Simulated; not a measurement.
BBrH₃OSi (`[SiH3]O[B]Br`) radical. The species carries charge 0 and has multiplicity 2.

Z-matrix (Å, degrees):
```
Si
O 1 1.677
H 1 1.480 2 109.0
H 1 1.478 2 105.7 3 119.4
H 1 1.480 2 109.0 3 -121.2
B 2 1.316 1 135.5 3 60.2
Br 6 1.934 2 124.7 1 -0.0
```

Task: What are the harmonic wavenumbers in cm⁻¹ at PBE0-D4/def2-TZVP (finite differences of forces, unscaled)? (Best estimate.)

Result: Computed: 61, 74, 204, 351, 617, 709, 722, 769, 946, 954, 954, 1424, 2253, 2265, 2274.

Task: Is this a minimum?

Result: Yes, all 15 modes are real.

Task: Give the ideal-gas thermochemistry at 298.15 K and 1 bar (rigid rotor, harmonic oscillator; point group Cs, symmetry number 1).

Result: Zero-point energy 87.2 kJ/mol; H(298) − E = 105.3 kJ/mol; entropy 344.9 J/(mol·K), of which translation 170.3, rotation 113.1, vibration 55.8, electronic 5.8; G(298) − E = 2.4 kJ/mol. Modes under 100 cm⁻¹ are hindered rotations or soft bends, so the harmonic entropy is rough.

Task: And at 400, 500, 600, 800 and 1000 K?

Result: 
```tsv
T (K)	H − E (kJ/mol)	S (J/mol/K)	G − E (kJ/mol)
400	114.5	371.5	-34.1
500	124.7	394.3	-72.4
600	135.9	414.6	-112.9
800	160.2	449.5	-199.4
1000	186.5	478.8	-292.3
```

Wall times of runs on this molecule (7 atoms): PBE0-D4/def2-TZVP vibrational analysis, 62 s; PBE0-D4/def2-TZVP relaxation, 63 s. They ran on 4 threads of Intel Xeon 6975P-C. The hosts were shared, so the times are rough. The program was a development build.
